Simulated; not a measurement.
Coupled-cluster diagnostics for (MeBe-mu-OMe)2 (C4H12Be2O2).

Geometry of the singlet (PBE-D4/def2-SVP):

Cartesian coordinates in Å:
```
Be 0.968 0.600 -0.154
Be -0.979 -0.586 0.155
C 2.425 1.445 -0.401
C 0.011 0.622 2.466
C -2.386 -1.508 0.414
C -0.053 -0.554 -2.478
O 0.007 0.277 1.097
O -0.025 -0.250 -1.099
H 3.210 0.802 -0.859
H 2.301 2.305 -1.097
H 2.866 1.860 0.532
H -0.354 -0.228 3.080
H 1.040 0.880 2.792
H -0.647 1.498 2.658
H -2.153 -2.483 0.903
H -2.935 -1.758 -0.520
H -3.116 -1.005 1.086
H -0.695 0.165 -3.032
H -0.456 -1.576 -2.640
H 0.971 -0.505 -2.901
```

Correlated methods freeze 6 core orbitals. Another isomer (singlet) lies 0.59 eV lower at PBE0-D4/def2-TZVP; other spin states weren't run for this one.

Question: Estimate the CCSD(T) correlation energy, the shares of MP2 and (T), T1 and the reference's ⟨S²⟩ for: charge 0, singlet, own geometry in def2-SVP; and the rough time on 4 threads of Arm Neoverse V1 on a shared host.

Answer: 
```
                          state     basis  correlation (eV)  MP2 share (%)  (T) share (%)     T1  ⟨S²⟩ (pure)  wall time
charge 0, singlet, own geometry  def2-SVP           -30.652           90.5            2.4  0.010  0.00 (0.00)       80 s
```
Customary marks for T1 are 0.02 (closed shells), 0.045 (open shells) and about 0.05 (3d metals). T1 stays under 0.02 throughout.
